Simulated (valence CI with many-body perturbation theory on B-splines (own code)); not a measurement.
The numbers below are computed, except where a source is named.
# Run record, Mc⁷⁵⁺

Level of theory: relativistic CI+MBPT: four valence electrons over a frozen Dirac-Fock core [Kr], a basis of 6 s, 6 p, 5 d, 5 f, 1 g functions for each j, with the one-electron correlation potential Σ1 (screened to all orders), the two-electron term Σ2, the three-electron term Σ3, Breit, model QED; selected single and double excitations, second order for the rest, scaled by the run's own slope (own B-spline code, finite nucleus).

Command, and the settings that its task file holds:

```sh
python run_cv.py task.json out
```

```
atom Mc  Z=115  mass_number=290  rms_radius_fm=6.1036
core [Kr]
valence 4d4
avg = 1
basis = S
breit = 1
cap = 10000
capref = 1200
cscale = 1
de = 0.0
dress = 0
eps = 2e-08
extrap = 1
h = 1.1
hh = 1
l2 = 3
lcore = 6
maxit = 60
n2 = 5
natural = 1
nlev = 20
nno = [3, 3, 3, 3, 1]
nroot = 26
nsp = [3, 3, 2, 2, 0]
pt2 = 1
qed = 1
rpa = 1
s1 = 1
s2 = 1
s3 = 1
screen = 1
tol = 2e-05
whole = 1
```

It took 20 s on 1 thread of Arm Neoverse V1 (shared host).

Log. The first blocks belong to the next ion, which gives the ionisation energy. Fields: 2J, parity (1 odd), roots, reference size, generating configurations, candidates as configurations/state functions, variational space P, stored matrix elements, Davidson steps; e2 is the range of second-order energies in hartree. The first line gives the box (bohr), its intervals, the orbitals and the steps of their self-consistent field. Window is the range of levels sought, series limit the energy at which the first omitted orbital would enter, core excitation an estimate of the first excitation out of the core, left out the lowest levels not solved, and shifts from estimates the range by which levels moved from their first estimate, all in cm⁻¹.

```
rmax 2.0 intervals 29 orbitals 40 references ['4d4', '4d3 4f', '4d2 4f2', '4d3 5s', '4d 4f3'] scf 3 t 0.5
2J=3 par=0 roots 2 ref 43 generators 2 cand 790/1906 P 430/998 nnz 0 it 0
2J=3 par=0 roots 2 ref 43 generators 5 cand 1033/2560 P 665/1632 nnz 0 it 4
   second order: generators 9 cand 1137/2676 e2 -0.00001 -0.00000
reference levels 697, estimated 16, window 2126420 1/cm; series limit 22624119, core excitation 2658025
2J=0 par=0 roots 2 ref 26 generators 3 cand 1319/2569 P 816/1440 nnz 0 it 4
2J=0 par=0 roots 2 ref 26 generators 8 cand 2776/6446 P 1070/2068 nnz 0 it 4
   second order: generators 8 cand 2522/5818 e2 -0.00001 -0.00000
2J=2 par=0 roots 2 ref 44 generators 3 cand 654/2863 P 773/3552 nnz 3.2e+06 it 4
2J=2 par=0 roots 2 ref 44 generators 7 cand 2902/17946 P 1028/4972 nnz 5.2e+06 it 5
   second order: generators 8 cand 2647/16526 e2 -0.00002 -0.00001
2J=8 par=0 roots 2 ref 85 generators 2 cand 776/5001 P 571/3612 nnz 3.5e+06 it 4
2J=8 par=0 roots 2 ref 85 generators 7 cand 2744/28488 P 1016/6625 nnz 1e+07 it 5
   second order: generators 10 cand 2666/28338 e2 -0.00003 -0.00002
2J=4 par=0 roots 2 ref 78 generators 2 cand 822/5201 P 587/3591 nnz 3.3e+06 it 4
2J=4 par=0 roots 2 ref 78 generators 8 cand 3146/28030 P 1027/6727 nnz 9.5e+06 it 5
   second order: generators 10 cand 2706/24894 e2 -0.00003 -0.00002
2J=6 par=0 roots 2 ref 77 generators 3 cand 839/5683 P 507/3596 nnz 3.7e+06 it 4
2J=6 par=0 roots 2 ref 77 generators 6 cand 2816/29419 P 954/7076 nnz 1.1e+07 it 5
   second order: generators 9 cand 2723/28623 e2 -0.00003 -0.00002
left out: unestimated 3083425, estimated 2915487, shifts from estimates 0 to 11
operators 1.6
```

The Davidson iterations converged. The settings are bad on purpose, so the numbers may not be properties of the ion.

The last digits are not significant, and no measured levels were compared; by estimate large intervals hold to a few tenths of a per cent, small ones and those within an open d or f shell to about a per cent. The list stops below the first excitations out of the core. Only levels of the ground parity were solved; by the run's estimate the other parity begins above the list, which can be wrong where configurations are misplaced. The start configuration was taken from a lighter ion of the sequence.

```yaml
Valence_energy: -910.3856 hartree
Ionisation_energy: 6035.1 eV
Reference_configurations_for_the_orbitals: 4d4, 4d3 4f, 4d2 4f2, 4d3 5s, 4d 4f3
Radial_orbitals: 40
Box_radius: 1.965 bohr
Largest_variational_space: 7076
Lowest_levels: (4d3/2^4) J=0 0.00, (4d3/2^3 4d5/2) J=1 174.35, (4d3/2^3 4d5/2) J=4 183.35, (4d3/2^3 4d5/2) J=2 186.50, (4d3/2^3 4d5/2) J=3 188.45 eV
```

Levels are named by their leading jj configuration (3d3/2^4 stands for four electrons in 3d with j = 3/2), which in mixed levels can hold well under half, so a name can repeat and another be missing.
